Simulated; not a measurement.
The numbers below are computed, except where a source is named.
Effect of the nuclear size on the bohrium ion Bh+, [Rn] 5f14 6d4 7s2. Code: a radial shooting solver on a logarithmic mesh with Libxc functionals. Model: Dirac Kohn-Sham, LDA (Slater exchange, Perdew-Wang correlation), spin-unpolarised, spherical densities, finite nucleus; open shells are shared between the two j in proportion to 2j + 1; Fermi nuclear charge, rms radius 5.97 fm. The rms radius is varied about that value; shifts are against it.

rms radius (fm)  total energy shift (eV)  density at nucleus (e/bohr^3)  1s1/2 shift (meV)  2s1/2 shift (meV)  6s1/2 shift (meV)  6p1/2 shift (meV)  7s1/2 shift (meV)  6d5/2 shift (meV)  7p1/2 (empty) shift (meV)
4.916                               -532                      2.621e+07            -194000             -38900               -163              -11.3              -17.3               8.22                       1.72
5.3939                              -294                      2.429e+07            -107000             -21500              -90.3              -6.29              -9.56               4.54                      0.946
5.9733                                 0                      2.234e+07              0.000              0.000              0.000              0.000              0.000              0.000                      0.000
6.493                                268                      2.086e+07              98000              19600               82.2               5.80               8.71              -4.14                     -0.858
6.9469                               506                      1.973e+07             185000              36900                155               11.0               16.4              -7.81                      -1.61

Slopes of the eigenvalues against <r^2> in GHz/fm^2, as finite differences over the two radii next to the reference (eigenvalue slopes, not the field-shift constants of lines): 1s1/2 3800000, 2s1/2 761000, 6s1/2 3190, 6p1/2 224, 7s1/2 338, 6d5/2 -161, 7p1/2 (empty) -33.4.

Run times: 5 timed runs behind this needed 0.29 s of wall time each, on one thread (processor not recorded).
